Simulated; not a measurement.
**Nudged elastic band run: Al$_{3}$BClH$_{5}$O**

Input file:

```yaml
crystal:
  periodic: [false, false, false]
  atoms:
    - { symbol: B, position_ang: [-2.154192, -0.733704, 1.116884] }
    - { symbol: Al, position_ang: [-0.455518, -0.418827, -0.085353] }
    - { symbol: Al, position_ang: [0.409151, -1.951194, -1.980816] }
    - { symbol: Al, position_ang: [0.850824, 1.741889, 0.416161] }
    - { symbol: O, position_ang: [2.193288, 1.789698, 1.486364] }
    - { symbol: Cl, position_ang: [0.316364, 3.683572, -0.57477] }
    - { symbol: H, position_ang: [-3.231981, -0.311572, 0.804594] }
    - { symbol: H, position_ang: [-2.105042, -1.346355, 2.146159] }
    - { symbol: H, position_ang: [-0.07029, -1.7514, -3.507155] }
    - { symbol: H, position_ang: [1.461407, -3.134658, -1.673834] }
    - { symbol: H, position_ang: [2.851391, 2.375752, 1.872267] }
basis:
  gaussian: { orbitals: "6-31G" }
hamiltonian:
  xc: b3lyp
neb:
  order_check: false
  images: 5
  f_tol: 0.03
  max_iterations: 30
  final_atoms:
    - { symbol: B, position_ang: [-2.15542986, -0.73299855, 1.1197908] }
    - { symbol: Al, position_ang: [-0.45852916, -0.4219297, -0.08780443] }
    - { symbol: Al, position_ang: [0.41260689, -1.94923383, -1.9837831] }
    - { symbol: Al, position_ang: [0.84855611, 1.73897174, 0.41585773] }
    - { symbol: O, position_ang: [2.18975495, 1.78900949, 1.48746567] }
    - { symbol: Cl, position_ang: [0.31797763, 3.67890563, -0.57982509] }
    - { symbol: H, position_ang: [-2.09496578, -1.34189455, 2.15089538] }
    - { symbol: H, position_ang: [-3.23642058, -0.31306047, 0.81650606] }
    - { symbol: H, position_ang: [-0.05738564, -1.74295648, -3.51058671] }
    - { symbol: H, position_ang: [1.45330442, -3.14050808, -1.67807892] }
    - { symbol: H, position_ang: [2.84593302, 2.3788958, 1.87006361] }
  initial_path:
    images:
      - { positions_ang: [[-2.154192, -0.733704, 1.116884], [-0.455518, -0.418827, -0.085353], [0.409151, -1.951194, -1.980816], [0.850824, 1.741889, 0.416161], [2.193288, 1.789698, 1.486364], [0.316364, 3.683572, -0.57477], [-3.231981, -0.311572, 0.804594], [-2.105042, -1.346355, 2.146159], [-0.07029, -1.7514, -3.507155], [1.461407, -3.134658, -1.673834], [2.851391, 2.375752, 1.872267]] }
      - { positions_ang: [[-1.8452364, -0.92287558, 1.30890777], [-0.38378287, -0.44315627, -0.02975863], [0.26896065, -1.90871998, -1.98967036], [0.84680849, 1.75877009, 0.34777831], [1.6570729, 2.11364937, 1.57010916], [0.84085245, 3.324944, -0.88253475], [-2.61160128, -0.41295875, 1.42799609], [-2.06440238, -1.23618976, 1.45146846], [0.2331184, -1.56835157, -3.40193381], [0.76951301, -3.18387806, -1.8061881], [2.35409903, 2.42196751, 2.02432687]] }
      - { positions_ang: [[-1.5362808, -1.11204717, 1.50093153], [-0.31204774, -0.46748553, 0.02583573], [0.12877031, -1.86624597, -1.99852473], [0.84279298, 1.77565119, 0.27939561], [1.12085781, 2.43760074, 1.65385432], [1.3653409, 2.966316, -1.1902995], [-1.99122157, -0.51434551, 2.05139817], [-2.02376276, -1.12602452, 0.75677793], [0.53652679, -1.38530313, -3.29671261], [0.07761901, -3.23309812, -1.93854221], [1.85680707, 2.46818302, 2.17638675]] }
      - { positions_ang: [[-1.22732521, -1.30121875, 1.6929553], [-0.2403126, -0.4918148, 0.0814301], [-0.01142004, -1.82377195, -2.00737909], [0.83877747, 1.79253228, 0.21101292], [0.58464271, 2.76155211, 1.73759947], [1.88982935, 2.60768801, -1.49806425], [-1.37084185, -0.61573226, 2.67480026], [-1.98312314, -1.01585928, 0.06208739], [0.83993519, -1.2022547, -3.19149142], [-0.61427498, -3.28231818, -2.07089631], [1.3595151, 2.51439853, 2.32844662]] }
      - { positions_ang: [[-1.53669342, -1.11181202, 1.50190046], [-0.31305146, -0.46851977, 0.02501859], [0.12992227, -1.86559258, -1.99951376], [0.84203702, 1.77467877, 0.27929452], [1.11968013, 2.43737123, 1.65422154], [1.36587878, 2.96476055, -1.19198453], [-1.61221649, -0.85778636, 2.5001653], [-2.40088895, -0.78159301, 0.31356028], [0.54082825, -1.38248863, -3.29785652], [0.07491815, -3.23504815, -1.93995718], [1.85498774, 2.46923095, 2.17565228]] }
      - { positions_ang: [[-1.84606164, -0.92240529, 1.31084563], [-0.38579031, -0.44522473, -0.03139292], [0.27126458, -1.9074132, -1.99164843], [0.84529657, 1.75682525, 0.34757612], [1.65471754, 2.11319036, 1.57084361], [0.8419282, 3.32183309, -0.88590481], [-1.85359113, -1.09984045, 2.32553034], [-2.81865476, -0.54732674, 0.56503317], [0.2417213, -1.56272255, -3.40422162], [0.76411128, -3.18777811, -1.80901805], [2.35046038, 2.42406337, 2.02285795]] }
      - { positions_ang: [[-2.15542986, -0.73299855, 1.1197908], [-0.45852916, -0.4219297, -0.08780443], [0.41260689, -1.94923383, -1.9837831], [0.84855611, 1.73897174, 0.41585773], [2.18975495, 1.78900949, 1.48746567], [0.31797763, 3.67890563, -0.57982509], [-2.09496578, -1.34189455, 2.15089538], [-3.23642058, -0.31306047, 0.81650606], [-0.05738564, -1.74295648, -3.51058671], [1.45330442, -3.14050808, -1.67807892], [2.84593302, 2.3788958, 1.87006361]] }
```

Command:

```bash
$ dft run input.yaml --threads 1 --pin off --max-ram 2048MiB --backend cpu --events-out ev --progress --plain --runs-dir out
```

Output, in part (warnings, iteration lines):

```
NEB end point (image 0): max|allowed force component| = 1.199e-2 eV/Å (the criterion of neb.relax_end_points is 1.000e-2)
NEB end point (image 6): max|allowed force component| = 1.348e-2 eV/Å (the criterion of neb.relax_end_points is 1.000e-2)
NEB iter   1: max|band force component| = 1.991e2 eV/Å  barrier→ = 49.5781 eV  barrier← = 49.5782 eV  Δτ_max = 0.2000 Å  (199 SCF iters)
NEB iter   2: max|band force component| = 8.080e1 eV/Å  barrier→ = 21.5168 eV  barrier← = 21.5168 eV  Δτ_max = 0.2000 Å  (157 SCF iters)
NEB iter   3: max|band force component| = 4.475e1 eV/Å  barrier→ = 11.8650 eV  barrier← = 11.8650 eV  Δτ_max = 0.1962 Å  (157 SCF iters)
NEB iter   4: max|band force component| = 2.137e1 eV/Å  barrier→ = 5.6514 eV  barrier← = 5.6514 eV  Δτ_max = 0.2000 Å  (155 SCF iters)
NEB iter   5: max|band force component| = 1.219e1 eV/Å  barrier→ = 2.3112 eV  barrier← = 2.3113 eV  Δτ_max = 0.1981 Å  (152 SCF iters)
NEB iter   6: max|band force component| = 5.273e0 eV/Å  barrier→ = 1.4207 eV  barrier← = 1.4207 eV  Δτ_max = 0.1997 Å  (149 SCF iters)
NEB iter   7: max|band force component| = 4.482e0 eV/Å  barrier→ = 1.2258 eV  barrier← = 1.2259 eV  Δτ_max = 0.1029 Å  (153 SCF iters)
NEB iter   8: max|band force component| = 3.477e0 eV/Å  barrier→ = 1.0914 eV  barrier← = 1.0914 eV  Δτ_max = 0.1015 Å  (149 SCF iters)
NEB iter   9: max|band force component| = 2.075e0 eV/Å  barrier→ = 0.9880 eV  barrier← = 0.9880 eV  Δτ_max = 0.1011 Å  (147 SCF iters)
NEB iter  10: max|band force component| = 1.247e0 eV/Å  barrier→ = 0.8853 eV  barrier← = 0.8853 eV  Δτ_max = 0.2000 Å  (151 SCF iters)
NEB iter  11: max|band force component| = 1.103e0 eV/Å  barrier→ = 0.6721 eV  barrier← = 0.6722 eV  Δτ_max = 0.2000 Å  (150 SCF iters)
NEB iter  12: max|band force component| = 8.129e-1 eV/Å  barrier→ = 0.5416 eV  barrier← = 0.5416 eV  Δτ_max = 0.1999 Å  (148 SCF iters)
NEB iter  13: max|band force component| = 7.640e-1 eV/Å  barrier→ = 0.4342 eV  barrier← = 0.4342 eV  Δτ_max = 0.1993 Å  (142 SCF iters)
NEB iter  14: max|band force component| = 6.094e-1 eV/Å  barrier→ = 0.3854 eV  barrier← = 0.3855 eV  Δτ_max = 0.1993 Å  (145 SCF iters)
NEB iter  15: max|band force component| = 3.010e-1 eV/Å  barrier→ = 0.3348 eV  barrier← = 0.3349 eV  CI = image 3  Δτ_max = 0.2000 Å  (146 SCF iters)
NEB iter  16: max|band force component| = 5.756e-1 eV/Å  barrier→ = 0.3446 eV  barrier← = 0.3446 eV  CI = image 4  Δτ_max = 0.1015 Å  (142 SCF iters)
NEB iter  17: max|band force component| = 4.321e-1 eV/Å  barrier→ = 0.3413 eV  barrier← = 0.3413 eV  CI = image 4  Δτ_max = 0.1013 Å  (150 SCF iters)
NEB iter  18: max|band force component| = 4.110e-1 eV/Å  barrier→ = 0.3338 eV  barrier← = 0.3339 eV  CI = image 4  Δτ_max = 0.1009 Å  (142 SCF iters)
NEB iter  19: max|band force component| = 2.943e-1 eV/Å  barrier→ = 0.3398 eV  barrier← = 0.3398 eV  CI = image 4  Δτ_max = 0.1011 Å  (145 SCF iters)
NEB iter  20: max|band force component| = 5.919e-1 eV/Å  barrier→ = 0.3448 eV  barrier← = 0.3448 eV  CI = image 4  Δτ_max = 0.0500 Å  (146 SCF iters)
NEB iter  21: max|band force component| = 8.194e-1 eV/Å  barrier→ = 0.3384 eV  barrier← = 0.3384 eV  CI = image 4  Δτ_max = 0.0943 Å  (150 SCF iters)
NEB iter  22: max|band force component| = 6.813e-1 eV/Å  barrier→ = 0.3552 eV  barrier← = 0.3552 eV  CI = image 2  Δτ_max = 0.1983 Å  (148 SCF iters)
NEB iter  23: max|band force component| = 9.219e-1 eV/Å  barrier→ = 0.3184 eV  barrier← = 0.3185 eV  CI = image 4  Δτ_max = 0.1006 Å  (145 SCF iters)
NEB iter  24: max|band force component| = 1.443e0 eV/Å  barrier→ = 0.3400 eV  barrier← = 0.3401 eV  CI = image 1  Δτ_max = 0.0504 Å  (150 SCF iters)
NEB iter  25: max|band force component| = 1.110e0 eV/Å  barrier→ = 0.3363 eV  barrier← = 0.3363 eV  CI = image 2  Δτ_max = 0.1003 Å  (151 SCF iters)
NEB iter  26: max|band force component| = 3.338e-1 eV/Å  barrier→ = 0.3371 eV  barrier← = 0.3371 eV  CI = image 2  Δτ_max = 0.2000 Å  (151 SCF iters)
NEB iter  27: max|band force component| = 2.609e-1 eV/Å  barrier→ = 0.3373 eV  barrier← = 0.3373 eV  CI = image 2  Δτ_max = 0.1970 Å  (152 SCF iters)
NEB iter  28: max|band force component| = 1.887e-1 eV/Å  barrier→ = 0.3311 eV  barrier← = 0.3311 eV  CI = image 2  Δτ_max = 0.1983 Å  (149 SCF iters)
NEB iter  29: max|band force component| = 2.406e-1 eV/Å  barrier→ = 0.3294 eV  barrier← = 0.3294 eV  CI = image 4  Δτ_max = 0.1000 Å  (148 SCF iters)
NEB iter  30: max|band force component| = 2.418e-1 eV/Å  barrier→ = 0.3333 eV  barrier← = 0.3334 eV  CI = image 2  Δτ_max = 0.1003 Å  (151 SCF iters)
Error: NEB band did not converge after 30 iterations: max|band force component| = 2.42e-1 eV/Å (threshold 3.0e-2); raise `neb.max_iterations` in a new run, which can start from the last band evaluated (`neb.initial_path`, with `crystal.atoms` and `neb.final_atoms` set to its first and last images), …
```

It did not converge within its limit. The band didn't meet its force threshold, so its energies are provisional: the largest band force was still 0.24 eV/Å, and over the last iterations the top stayed at 0.33 eV. Limits of this set-up: no polarisation functions.

Final band:

| image | path coordinate (Å) | energy (kcal/mol) |
| --- | --- | --- |
| 0 | 0.00 | 0.0 |
| 1 | 1.14 | 3.1 |
| 2 | 2.29 | 7.7 |
| 3 | 3.49 | 3.1 |
| 4 | 4.71 | 7.5 |
| 5 | 5.83 | 3.2 |
| 6 | 6.94 | 0.0 |

Run time: 26 min on 1 thread of Arm Neoverse N1, on a shared host, peak memory 0.21 GiB.
